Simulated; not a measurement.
Isolated molecules relaxed with PBE0-D4/def2-TZVP; ΔE leaves out vibrations. CCSD(T)/CBS is the MP2 limit (def2-TZVPP, def2-QZVPP) plus CCSD(T) − MP2 in def2-TZVPP, frozen cores. Functionals use def2-TZVPP. B3LYP here is the variant with VWN-RPA as its local correlation; programs differ in this. For Ge outer-core shells are correlated without core-valence functions, which leaves a few kJ/mol of doubt a bond. Scalar relativity is left out up to krypton. One conformer a species, not always the lowest.

`CC[O][GeH3]` + `CN[SiH2]O` → `C[N]([GeH3])[SiH2]O` + `CCO`  (ligand exchange at a Ge–O bond)

Is it downhill or uphill in electronic energy at CCSD(T)/CBS, and by how much? (Best estimate.)

The calculation gave: Uphill: ΔE = +3.1 kcal/mol.

What do these levels give: PBE-D4, r2SCAN-D4, PBE0-D4, B3LYP-D4, ωB97M-V, B2PLYP, PBE, B3LYP, MP2/def2-TZVPP, SCS-MP2/def2-TZVPP, CCSD(T)/def2-TZVPP, HF/CBS(def2)? (Best estimate.)

The calculation gave: PBE-D4 3.6, r2SCAN-D4 4.5, PBE0-D4 3.4, B3LYP-D4 4.4, ωB97M-V 3.9, B2PLYP 5.1, PBE 4.6, B3LYP 6.1, MP2/def2-TZVPP 2.9, SCS-MP2/def2-TZVPP 3.8, CCSD(T)/def2-TZVPP 3.2, HF/CBS(def2) 7.0 kcal/mol.

Largest T1 diagnostic among the species: 0.012.

The D4 term adds −1.7 kcal/mol with B3LYP and −0.9 kcal/mol with PBE0; it sums over pairs of atoms, weighted by their polarisabilities, and B3LYP, whose exchange is more repulsive, gets the larger term. In def2-TZVPP, CCSD(T) changes the Hartree–Fock value by −3.7 kcal/mol (the triples alone add −0.4 kcal/mol) and MP2 changes it by −3.9 kcal/mol.

Wall-clock times of runs on species here (9 to 14 atoms): PBE-D4/def2-TZVPP single point (4 runs), 2.1 to 4.6 s each on 2 to 4 threads, plus one NVIDIA H100 GPU for one of the runs; PBE0-D4/def2-TZVP vibrational analysis (3 runs), 63 s to 2.9 min each on 2 to 4 threads. They ran on various AMD EPYC and Arm Neoverse processors (where recorded). Some hosts and some GPUs were shared, and the program was a development build.
